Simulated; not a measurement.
Geometry optimisation, UKS PBE/def2-SVP.

Input:

```yaml
crystal:
  periodic: [false, false, false]
  atoms:
    - { symbol: Ga, position_ang: [0.079767, -0.037121, 0.312999] }
    - { symbol: H, position_ang: [0.146989, 1.481515, 0.768867] }
    - { symbol: Cl, position_ang: [1.596167, -1.233673, -0.7183] }
    - { symbol: C, position_ang: [-1.677505, -0.072134, -0.834176] }
    - { symbol: H, position_ang: [-1.951927, -1.126538, -0.604623] }
    - { symbol: H, position_ang: [-2.349093, 0.634643, -0.309945] }
    - { symbol: C, position_ang: [-1.435498, 0.211181, -2.292957] }
    - { symbol: H, position_ang: [-2.361052, 0.015423, -2.88538] }
    - { symbol: H, position_ang: [-1.160744, 1.270359, -2.467621] }
    - { symbol: H, position_ang: [-0.633525, -0.429696, -2.712397] }
    - { symbol: Cl, position_ang: [-0.174079, -0.435558, 2.473831] }
magnetization:
  spin_polarized: true
  initial_magnetization: 1
basis:
  gaussian: { orbitals: def2-SVP }
hamiltonian:
  xc: pbe
relax:
  f_tol: 0.03
  max_steps: 50
```

Launched with:

```bash
$ dft run input.yaml --threads 4 --pin off --max-ram 5120MiB --backend cpu --events-out ev --progress --plain --runs-dir out
```

Q: Where does it end, and by what steps?

A: The run converged. After 8 steps the energy has fallen by 0.400 eV; H2 moved furthest, 0.58 Å.

```json
{"step": "0", "energy less start (eV)": "0.0000", "largest force component (eV/Å)": "0.625", "accepted": "yes"}
{"step": "1", "energy less start (eV)": "-0.1636", "largest force component (eV/Å)": "0.720", "accepted": "yes"}
{"step": "2", "energy less start (eV)": "-0.2660", "largest force component (eV/Å)": "0.675", "accepted": "yes"}
{"step": "3", "energy less start (eV)": "-0.3617", "largest force component (eV/Å)": "0.634", "accepted": "yes"}
{"step": "4", "energy less start (eV)": "-0.3275", "largest force component (eV/Å)": "0.466", "accepted": "no"}
{"step": "5", "energy less start (eV)": "-0.3961", "largest force component (eV/Å)": "0.144", "accepted": "yes"}
{"step": "6", "energy less start (eV)": "-0.3984", "largest force component (eV/Å)": "0.038", "accepted": "yes"}
{"step": "7", "energy less start (eV)": "-0.3993", "largest force component (eV/Å)": "0.048", "accepted": "yes"}
{"step": "8", "energy less start (eV)": "-0.3999", "largest force component (eV/Å)": "0.021", "accepted": "yes"}
```

```xyz
11
Properties=species:S:1:pos:R:3
Ga 0.207 0.146 0.449
H 0.374 1.701 0.277
Cl 1.537 -1.218 -0.627
C -1.721 -0.158 -0.822
H -1.826 -1.230 -0.579
H -2.341 0.515 -0.202
C -1.442 0.227 -2.234
H -2.373 0.077 -2.837
H -1.167 1.295 -2.341
H -0.654 -0.401 -2.693
Cl -0.515 -0.675 2.340
```

Whether the end is a true minimum wasn't checked by a vibrational analysis.

The run took 24 s on 4 threads of Arm Neoverse V2, with other jobs on the host, peak memory 0.26 GiB.
